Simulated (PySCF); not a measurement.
States of one metal complex from SC-NEVPT2 in the d shell, PySCF, above the ground state:

```csv
2S+1,degeneracy,energy / cm⁻¹,f (electric dipole)
3,1,0,–
3,1,964,0
3,1,989,0
1,1,8284,–
1,1,8709,–
1,1,9218,–
1,1,10216,–
1,1,10408,–
5,1,17863,–
5,1,19003,–
1,1,19195,–
3,1,31826,0
```

Task: Which of these complexes, all computed at model or optimised geometries, gave the data?
A. [Cr(CNH)6]2+ (d4, octahedral)
B. [V(NH3)4]3+ (d2, tetrahedral)
C. [VCl6]3- (d2, octahedral)
D. [VF5]2- (d2, trigonal bipyramidal)

Result: A. [Cr(CNH)6]2+ (d4, octahedral) has 3Bg (from 3T1g), then 3Bg (from 3T1g) at 964, 3Ag (from 3T1g) at 989 cm⁻¹ (NEVPT2). The others: [VCl6]3- (d2, octahedral) has 3T1g, then 1T2g at 11430, 1Eg at 11713 cm⁻¹ (NEVPT2); [VF5]2- (d2, trigonal bipyramidal) has 3A2', then 3A1'' at 5684, 3A2'' at 5778 cm⁻¹ (NEVPT2); [V(NH3)4]3+ (d2, tetrahedral) has 3A2, then 3T2 at 11751, 1E at 12137 cm⁻¹ (NEVPT2).

On [Cr(CNH)6]2+: NEVPT2 lifts 3Ag from 22509 to 31826 cm⁻¹; on the d shell alone it tends to overshoot states that fill the eg-type orbitals. An active orbital has only 0.71 squared overlap with the free ion's shell, so the metal shell alone is a small active space here.

Run times: 4 timed runs behind this (inputs of 6 to 19 atoms) took 6.5 to 44 s of wall time each, on one thread of Arm Neoverse V1 or Arm Neoverse V2. The hosts were shared with other jobs, which can slow a run.
